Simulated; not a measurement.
Tb4+, configuration [Xe] 4f6 5f1 (not the ground configuration). All-electron calculation, Dirac Kohn-Sham, exchange-only B88, spin-unpolarised, spherical densities, point nucleus; open shells fill j = l - 1/2 first. Program: a radial shooting solver on a logarithmic mesh with Libxc functionals.

Normalised radial functions P(r) = r R(r) (large component), r in bohr:

r,4d3/2,5p1/2,5p3/2
0.0008982,0.0000,0.0032,0.0006
0.001417,0.0000,0.0053,0.0014
0.002236,0.0001,0.0092,0.0033
0.003528,0.0004,0.0167,0.0077
0.005566,0.0014,0.0309,0.0175
0.008711,0.0042,0.0569,0.0376
0.01374,0.0135,0.1028,0.0770
0.02169,0.0416,0.1712,0.1420
0.03421,0.1189,0.2400,0.2190
0.05398,0.2977,0.2290,0.2373
0.08517,0.5984,0.0232,0.0721
0.1344,0.8222,-0.3024,-0.2553
0.212,0.4412,-0.2532,-0.2899
0.3345,-0.6946,0.3560,0.2757
0.5278,-1.4276,0.4058,0.4534
0.8327,-0.9269,-0.5616,-0.4333
1.303,-0.2390,-1.0010,-0.9872
2.056,-0.0183,-0.4760,-0.5352
3.244,-0.0002,-0.0661,-0.0863
5.119,0.0000,-0.0017,-0.0027
8.076,0.0000,0.0000,0.0000

4d3/2: eigenvalue -216.63 eV, 1 radial node at r = 0.259 bohr, <r> = 0.609 bohr, 90 % of the charge inside 0.912 bohr. 5p1/2: eigenvalue -78.810 eV, 3 radial nodes at r = 0.0880, 0.262, 0.655 bohr, <r> = 1.36 bohr, 90 % of the charge inside 1.95 bohr. 5p3/2: eigenvalue -73.037 eV, 3 radial nodes at r = 0.0949, 0.277, 0.690 bohr, <r> = 1.43 bohr, 90 % of the charge inside 2.06 bohr.

Run time: the run behind this took 0.15 s on one thread of Arm Neoverse V2. The host was shared, so the time is rough.
